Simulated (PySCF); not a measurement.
Isomers of C9H18Ge, mass 200.062 u with the commonest isotopes. Computed with PBE0-D3(BJ)/def2-SVP geometry optimisation, gas phase in PySCF 2.14.0. One conformer each, none proved a minimum here; rigid rotors.

Question: Order these by radius of gyration √(Σ m r²/M), smallest first.
A. `[CH2:1]=[CH:2][CH2:3][Ge:4]1([CH3:5])[CH2:6][CH2:7][CH2:8][CH2:9][CH2:10]1` with C1–C2–C3–Ge4 102°, C2–C3–Ge4–C5 -64°, C3–Ge4–C6–C7 74°, Ge4–C6–C7–C8 55°, C6–C7–C8–C9 -66°, C7–C8–C9–C10 66°
B. `[CH3:1][C:2]1=[CH:3][C@@H:4]([CH:5]([CH3:6])[CH3:7])[Ge@@H:8]([CH3:9])[CH2:10]1` with C3–C4–C5–C6 180°, C2–C3–C4–C5 -138°, C3–C4–Ge8–C9 -97°, C4–Ge8–C10–C2 -17°, C1–C2–C10–Ge8 -168°
C. `[CH3:1][C@@H:2]1[CH2:3][CH2:4][CH2:5][C@H:6]1[GeH:7]1[CH2:8][CH2:9][CH2:10]1` with C5–C6–Ge7–C8 -71°, C1–C2–C3–C4 -161°, C2–C3–C4–C5 16°, C3–C4–C5–C6 11°, C4–C5–C6–Ge7 -159°

Answer: A (2.146 Å), B (2.205 Å), C (2.242 Å).

Question: Order these by rotational constant A, largest first.
A. `[CH3:1][C@@H:2]1[CH2:3][CH2:4][CH2:5][C@@H:6]1[GeH:7]1[CH2:8][CH2:9][CH2:10]1` with C5–C6–Ge7–C8 72°, C1–C2–C3–C4 -154°, C2–C3–C4–C5 2°, C3–C4–C5–C6 24°, C4–C5–C6–Ge7 84°
B. `[CH3:1]/[CH:2]=[C:3](\[CH3:4])[C@@H:5]1[GeH2:6][CH2:7][CH2:8][C@@H:9]1[CH3:10]` with C2–C3–C5–Ge6 34°, C3–C5–Ge6–C7 -104°, C5–Ge6–C7–C8 6°, Ge6–C7–C8–C9 -33°, C7–C8–C9–C10 -179°
C. `[CH2:1]=[CH:2][CH2:3][Ge:4]1([CH3:5])[CH2:6][CH2:7][CH2:8][CH2:9][CH2:10]1` with C1–C2–C3–Ge4 102°, C2–C3–Ge4–C5 -64°, C3–Ge4–C6–C7 74°, Ge4–C6–C7–C8 55°, C6–C7–C8–C9 -66°, C7–C8–C9–C10 66°
D. `[CH3:1][C@@H:2]1[CH2:3][CH2:4][CH2:5][C@H:6]1[GeH:7]1[CH2:8][CH2:9][CH2:10]1` with C5–C6–Ge7–C8 -71°, C1–C2–C3–C4 -161°, C2–C3–C4–C5 16°, C3–C4–C5–C6 11°, C4–C5–C6–Ge7 -159°
E. `[CH3:1][C:2]1=[CH:3][C@@H:4]([CH:5]([CH3:6])[CH3:7])[Ge@@H:8]([CH3:9])[CH2:10]1` with C3–C4–C5–C6 180°, C2–C3–C4–C5 -138°, C3–C4–Ge8–C9 -97°, C4–Ge8–C10–C2 -17°, C1–C2–C10–Ge8 -168°

Answer: D (1860 MHz), A (1805 MHz), C (1612 MHz), B (1211 MHz), E (1162 MHz).

Question: Order these by rotational constant B, largest first.
A. `[CH3:1]/[CH:2]=[C:3](\[CH3:4])[C@@H:5]1[GeH2:6][CH2:7][CH2:8][C@@H:9]1[CH3:10]` with C2–C3–C5–Ge6 34°, C3–C5–Ge6–C7 -104°, C5–Ge6–C7–C8 6°, Ge6–C7–C8–C9 -33°, C7–C8–C9–C10 -179°
B. `[CH3:1][C:2]1=[CH:3][C@@H:4]([CH:5]([CH3:6])[CH3:7])[Ge@@H:8]([CH3:9])[CH2:10]1` with C3–C4–C5–C6 180°, C2–C3–C4–C5 -138°, C3–C4–Ge8–C9 -97°, C4–Ge8–C10–C2 -17°, C1–C2–C10–Ge8 -168°
C. `[CH3:1][C@@H:2]1[CH2:3][CH2:4][CH2:5][C@H:6]1[GeH:7]1[CH2:8][CH2:9][CH2:10]1` with C5–C6–Ge7–C8 -71°, C1–C2–C3–C4 -161°, C2–C3–C4–C5 16°, C3–C4–C5–C6 11°, C4–C5–C6–Ge7 -159°
D. `[CH2:1]=[CH:2][CH2:3][Ge:4]1([CH3:5])[CH2:6][CH2:7][CH2:8][CH2:9][CH2:10]1` with C1–C2–C3–Ge4 102°, C2–C3–Ge4–C5 -64°, C3–Ge4–C6–C7 74°, Ge4–C6–C7–C8 55°, C6–C7–C8–C9 -66°, C7–C8–C9–C10 66°

Answer: B (842.5 MHz), A (727.9 MHz), D (695.0 MHz), C (631.3 MHz).

```
                                SMILES  point group  Ia (u·Å²)  Ib (u·Å²)  Ic (u·Å²)      κ  μa (D)  μb (D)  μc (D)
CC1=C[C@@H](C(C)C)[Ge@@H]([CH3])[CH2]1           C1     435.09     599.88     910.14  -0.05    0.19    0.03    0.40
  C/C=C(\C)[C@@H]1[GeH2][CH2]C[C@@H]1C           C1     417.41     694.26     844.06  -0.58    0.58    0.57    0.12
   C[C@@H]1CCC[C@H]1[GeH]1[CH2]C[CH2]1           C1     271.77     800.49     939.58  -0.86    0.51    0.02    0.31
    C=C[CH2][Ge]1([CH3])[CH2]CCC[CH2]1           C1     313.49     727.19     801.35  -0.87    0.68    0.26    0.06
  C[C@@H]1CCC[C@@H]1[GeH]1[CH2]C[CH2]1           C1     280.06     696.44     829.71  -0.80    0.48    0.10    0.45
```

Cost: 5 timed runs behind this (PBE0-D3(BJ)/def2-SVP geometry optimisation; inputs of 28 atoms) took 6.5 to 26 min of wall time each (median 16 min), on one thread of various AMD EPYC and Intel Xeon processors (where recorded). Some hosts were shared with other jobs, which can slow a run.
